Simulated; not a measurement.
A set of 12 reactions (bond dissociation), with CCSD(T)/CBS values in kJ/mol:

```csv
reaction,ΔE
`F[SiH2]N[SiH2]Cl` → Cl• + `F[SiH2]N[SiH2]`•,486.5
`C[O][Al]([F])[Cl]` → `C[O][Al][Cl]`• + F•,665.7
`O[SiH](F)F` → H• + `O[Si](F)F`•,442.4
`[NH2][GaH][Br]` → Br• + `[NH2][GaH]`•,431.2
`[SiH3][O][AlH][Br]` → `[SiH3][O][Al][Br]`• + H•,372.1
`O[SiH](F)C[SiH3]` → `[CH2][SiH](O)F`• + `[SiH3]`•,384.4
`COC(=O)C(F)(F)F` → `CO[C]=O`• + `F[C](F)F`•,397.6
`[GaH2][Br]` → Br• + `[GaH2]`•,432.0
`N[SiH](O)[Si](N)(O)O` → `N[SiH]O`• + `N[Si](O)O`•,354.5
`CO[Si](O)(F)F` → `[CH3]`• + `[O][Si](O)(F)F`•,441.9
`B[Si](O)(F)Cl` → `[BH2]`• + `O[Si](F)Cl`•,401.0
`FC[SiH](F)F` → `[CH2]F`• + `F[SiH]F`•,388.7
```

Calculated with an electronic-structure code (gas phase, PBE0-D4/def2-TZVP geometries, no zero-point term in ΔE). CBS: MP2 limit from def2 TZ/QZ plus the TZ coupled-cluster correction, frozen cores. This one scheme is used for every species, atoms too. Functionals use def2-TZVPP. B3LYP here is the variant with VWN-RPA as its local correlation; programs differ in this. No spin–orbit coupling; open shells (•) take unrestricted orbitals. Spin–orbit coupling would lower the free atoms: a little for Cl, F; clearly for Br. Bonds to Br, Ga are less sure, by a few kJ/mol each and by 10 to 20 or more in all where they break to atoms, as the def2 sets lack core-valence functions. Scalar relativity is left out up to krypton. Each species was taken in one conformer, which may not be the lowest.

(1) Give the mean, mean absolute and largest difference (level minus CCSD(T)/CBS, kJ/mol) for: PBE-D4, r2SCAN-D4, B3LYP-D4, ωB97M-V, r2SCAN, B3LYP, HF/def2-TZVPP, MP2/def2-TZVPP, SCS-MP2/def2-TZVPP, CCSD/def2-TZVPP, HF/def2-QZVPP, MP2/def2-QZVPP, HF/CBS(def2), MP2/CBS(def2). (Best estimate.)

The largest T1 diagnostic in the set is 0.020, for `CO[C]=O`• (customary mark 0.045).

CCSD(T)/CBS is a level of theory with its own doubt, and the functionals carry their triple-zeta basis error, so these figures describe this set and don't rank the functionals.

Answers

(1) Computed: 
| level | mean | mean absolute | largest |
| --- | --- | --- | --- |
| PBE-D4 | -22.4 | 22.4 | -36.0 |
| r2SCAN-D4 | -27.8 | 27.8 | -39.2 |
| B3LYP-D4 | -23.5 | 23.5 | -33.5 |
| ωB97M-V | -3.2 | 6.9 | -24.1 |
| r2SCAN | -29.4 | 29.4 | -41.1 |
| B3LYP | -32.7 | 32.7 | -43.3 |
| HF/def2-TZVPP | -117.1 | 117.1 | -174.2 |
| MP2/def2-TZVPP | -2.1 | 9.1 | -21.0 |
| SCS-MP2/def2-TZVPP | -4.9 | 6.5 | -15.2 |
| CCSD/def2-TZVPP | -19.1 | 19.1 | -29.6 |
| HF/def2-QZVPP | -117.8 | 117.8 | -171.2 |
| MP2/def2-QZVPP | 4.9 | 12.3 | 27.6 |
| HF/CBS(def2) | -117.9 | 117.9 | -170.8 |
| MP2/CBS(def2) | 10.5 | 15.5 | 33.3 |

Wall times of runs on species here (3 to 15 atoms): PBE-D4/def2-TZVPP single point (30 runs), 0.45 to 12 s each on 2 to 4 threads, plus one NVIDIA H100 GPU for 2 of the runs; r2SCAN-D4/def2-TZVPP single point (30 runs), 0.9 to 12 s each on 2 to 4 threads, plus one NVIDIA H100 GPU for 2 of the runs; MP2/def2-QZVPP single point (24 runs), 3.1 to 50 s each on 2 to 4 threads, plus one NVIDIA H100 GPU for 2 of the runs; CCSD(T)/def2-TZVPP single point (30 runs), 1.1 s to 4.8 min each on 2 to 4 threads, plus one NVIDIA H100 GPU for 3 of the runs. They ran on various AMD EPYC, Arm Neoverse and Intel Xeon processors (where recorded). Some hosts and some GPUs were shared, so the times are rough. The program was a development build.
